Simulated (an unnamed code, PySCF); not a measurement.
C3H8AlFO2 (SMILES CC[O][Al]([F])[O]C), singlet, geometry from GFN2-xTB (such geometries of metal compounds can be far from the true shape), with bond 15-10 at 1.8 times its length. Base run: CASSCF(4,3)/STO-3G run with PySCF.

PySCF was given this input:
```python
from pyscf import gto, scf, mcscf
import numpy

mol = gto.M(
    atom='''
Al    0.17669133   -0.12064758    0.77427242
F     0.45486568   -0.19934834    2.39794428
O     0.67284351   -1.30128182   -0.26582086
C     1.28132132   -2.50727013   -0.63389664
H     1.70974544   -3.01767278    0.23055108
H     0.53619909   -3.15893966   -1.09722030
H     2.07666242   -2.30207775   -1.35500835
O    -0.63429365    1.23209630    0.29520207
C    -1.18228657    1.95404476   -0.77146862
C    -0.98020126    1.24702696   -2.10134464
H    -2.25297803    2.08783528   -0.57392884
H    -0.70382580    2.94093888   -0.79214597
H    -1.44988575    0.26663239   -2.06321762
H    -1.41240500    1.82686223   -2.91280961
H     0.93591755    0.99974769   -2.41941504
''',
    basis='sto-3g',
    verbose=4,
)

mf = scf.RHF(mol)
mf.kernel()
mc = mcscf.CASSCF(mf, 3, 4)
mc.fix_spin_(ss=0.0)
mc.kernel()
occ = numpy.linalg.eigvalsh(mc.fcisolver.make_rdm1(mc.ci, mc.ncas, mc.nelecas))[::-1]
ss = mc.fcisolver.spin_square(mc.ci, mc.ncas, mc.nelecas)[0]
print('natural occupations', occ.round(4), ' <S^2>', round(ss, 4))
```

Programs used: unnamed code, PySCF; a row that names a program was run with it.

The base run was repeated with changes; each row names its change, and settings that it needs were set with it.

```csv
change,ΔE vs base (mEh),natural occupations,<S^2> of the state
base,0.000,2.00 1.72 0.28,0.00
conv_tol = 1e-5,0.000,2.00 1.72 0.28,0.00
correction = SC-NEVPT2,-253.3,2.00 1.72 0.28,0.00
code = unnamed,-0.218,-,-
state_average = 2 states,21.252,-,-
"active space = 2 electrons, 2 orbitals",0.000,1.72 0.28,0.00
"code = unnamed; correction = SC-NEVPT2, all electrons",-253.1,-,-
solver = newton,0.000,2.00 1.72 0.28,0.00
orbitals = fixed (CASCI); correction = SC-NEVPT2,-225.1,2.00 1.98 0.02,0.00
"active space = 8 electrons, 8 orbitals",-39.243,1.99 1.99 1.98 1.72 0.28 0.02 0.01 0.01,0.00
"active space = 10 electrons, 9 orbitals",-41.164,1.99 1.99 1.98 1.98 1.72 0.28 0.02 0.02 0.01,0.00
```

Active orbitals are taken around the Fermi level unless the row says otherwise; CASSCF can end in different local minima, and two programs can end on different orbitals. State-averaged rows give the lowest state.
